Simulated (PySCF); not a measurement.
Order these species by their calculated properties.

Each SMILES stands for a single optimised conformer of the isolated species (atoms past krypton carry core potentials, spin–orbit coupling is left out); the electronic structure was computed with PySCF and density fitting.

The conformers computed, where there is a choice (atom-mapped SMILES and torsion angles):
- `[CH3:1][CH2:2][CH2:3][GeH3:4]`: C1–C2–C3–Ge4 63°
- `[N:1]#[C:2][B:3]([PH2:4])[Cl:5]`: H–P4–B3–C2 144°, H–P4–B3–C2 43°
- `[N:1]#[C:2][C@@:3]12[CH2:4][CH2:5][C@@H:6]1[C@H:7]2[CH:8]([Cl:9])[Cl:10]`: C6–C7–C8–Cl9 157°
- `[CH3:1][CH2:2][CH2:3][CH2:4][S@@+:5]([CH3:6])[AlH3-:7]`: C1–C2–C3–C4 180°, C2–C3–C4–S5 -179°, C3–C4–S5–C6 -178°
- `[CH3:1][NH:2][GeH2:3][SH:4]`: C1–N2–Ge3–S4 56°, H–S4–Ge3–N2 70°

Question: Rank by lowest singlet excitation, lowest first (TDDFT B3LYP/def2-SVPD at PBE0-D3(BJ)/def2-SVP geometries).
A. `CC#[N]->[Cu][SiH3]`
B. `[CH3][Cd][I]`
C. `[CH2](CC)[GeH3]`
D. `[NH2][W]([NH2])(=[S])=[S]`
E. `C#[C][InH2]`
F. `CC[N]=[Nb]([OH])([OH])[OH]`
G. `[Cl][Zn][Cl]`

Answer: D (2.90 eV), A (3.67 eV), E (4.15 eV), B (4.77 eV), F (4.89 eV), G (5.58 eV), C (7.29 eV).

By how much do the two ends of that ranking differ?

By 4.39 eV, between `CC[CH2][GeH3]` and `[NH2][W]([NH2])(=[S])=[S]`.

Question: Rank by smallest rotational constant, lowest first (PBE0-D3(BJ)/def2-SVP).
A. `N#C[C@@]12CC[C@@H]1[C@H]2C(Cl)Cl`
B. `CCCC[S@@+](C)[AlH3-]`
C. `[CH3][Cd][I]`
D. `C[NH][GeH2][SH]`
E. `N#CB(P)Cl`

Answer: A (0.569 GHz), B (0.643 GHz), C (0.856 GHz), E (1.409 GHz), D (1.744 GHz).

Question: Rank by vertical ionisation energy, highest first (ΔSCF B3LYP/def2-SVPD at PBE0-D3(BJ)/def2-SVP geometries).
A. `[CH3][Cd][I]`
B. `CC[CH2][GeH3]`
C. `CC[N]=[Nb]([OH])([OH])[OH]`
D. `[H][In]([H])[C]#C`

Answer: B (10.22 eV), D (9.80 eV), A (9.53 eV), C (8.89 eV).

Question: Rank by electronic spatial extent ⟨r²⟩ about the centre of nuclear charge, lowest first (B3LYP/def2-SVPD at PBE0-D3(BJ)/def2-SVP geometries).
A. `N#CB(P)Cl`
B. `CC#[N]->[Cu][SiH3]`
C. `C([CH2][GeH3])C`
D. `[Cl][Zn][Cl]`

Answer: D (627 bohr²), C (671 bohr²), A (757 bohr²), B (1409 bohr²).

Give the two extremes of that set in Å².

`[Cl][Zn][Cl]`: 176 Å²; `CC#[N]->[Cu][SiH3]`: 395 Å².

Question: Rank by static isotropic polarisability, lowest first (B3LYP/def2-SVPD at PBE0-D3(BJ)/def2-SVP geometries).
A. `[NH2][W]([NH2])(=[S])=[S]`
B. `[Cl][Zn][Cl]`
C. `CC[N]=[Nb]([OH])([OH])[OH]`
D. `[H][In]([H])[C]#C`
E. `[GeH3][CH2]CC`

Answer: B (50.6 au), D (60.3 au), E (71.3 au), C (90.5 au), A (105.5 au).

Give the two extremes of that set as polarisability volumes in Å³.

`[Cl][Zn][Cl]`: 7.49 Å³; `[NH2][W]([NH2])(=[S])=[S]`: 15.64 Å³.

Question: Rank by dipole moment, highest first (B3LYP/def2-SVPD at PBE0-D3(BJ)/def2-SVP geometries).
A. `[H][In]([H])[C]#C`
B. `CC#[N]->[Cu][SiH3]`
C. `N#CB(P)Cl`
D. `[CH2]([GeH3])CC`

Answer: B (10.87 D), C (3.19 D), D (0.91 D), A (0.27 D).

Wall time of the runs: PBE0-D3(BJ)/def2-SVP geometry optimisation (5 runs, 6 to 22 atoms), 17 s to 3 min each; TDDFT B3LYP/def2-SVPD (8 runs, 3 to 15 atoms), 3.6 s to 4.7 min each. They ran on one thread of Arm Neoverse V1 or Intel Xeon Platinum 8259CL (where recorded). The times give a sense of scale, and aren't a controlled comparison. Some hosts were shared, so the times are rough.
